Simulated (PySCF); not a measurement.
```xyz
4
charge 0 multiplicity 1, angstrom
Md    0.0026    0.0058    0.0000
H     1.7064   -0.8695    0.0000
H    -1.5608    1.1746    0.0000
H    -0.8009   -1.7989    0.0000
```

Level of theory: PBE0 in PySCF with Md Stuttgart RSC 1997 with ECP60, H def2-TZVP; scalar-relativistic core potentials, no spin–orbit coupling; density-fitted integrals.

This geometry of MdH₃ is a stationary point at this level.

Problem. What is the point group?

Solution. Cs.

Problem. Is it a minimum?

Solution. Yes: all harmonic wavenumbers are real.

Problem. What are the dipole moment and the gap between the highest occupied and lowest empty levels?

Solution. 3.90 D and 2.69 eV.

Problem. Give the atomic charges and bond orders.

Solution. 
```json
{"atom": "Md1", "Mulliken": "1.00", "Löwdin": "0.70", "polar tensor": "1.29", "Mayer order to Md1": "–"}
{"atom": "H2", "Mulliken": "-0.29", "Löwdin": "-0.19", "polar tensor": "-0.33", "Mayer order to Md1": "0.90"}
{"atom": "H3", "Mulliken": "-0.34", "Löwdin": "-0.22", "polar tensor": "-0.47", "Mayer order to Md1": "0.82"}
{"atom": "H4", "Mulliken": "-0.37", "Löwdin": "-0.28", "polar tensor": "-0.48", "Mayer order to Md1": "0.84"}
```

Stability towards spin polarisation was not tested. Other isomers or separated fragments may lie lower. With an element this heavy the missing spin–orbit coupling can shift these numbers.

The PySCF run behind this (4 atoms in its input) took 2.7 min on 2 threads of Intel Xeon Platinum 8488C (Sapphire Rapids). The host was shared, so the time is rough.
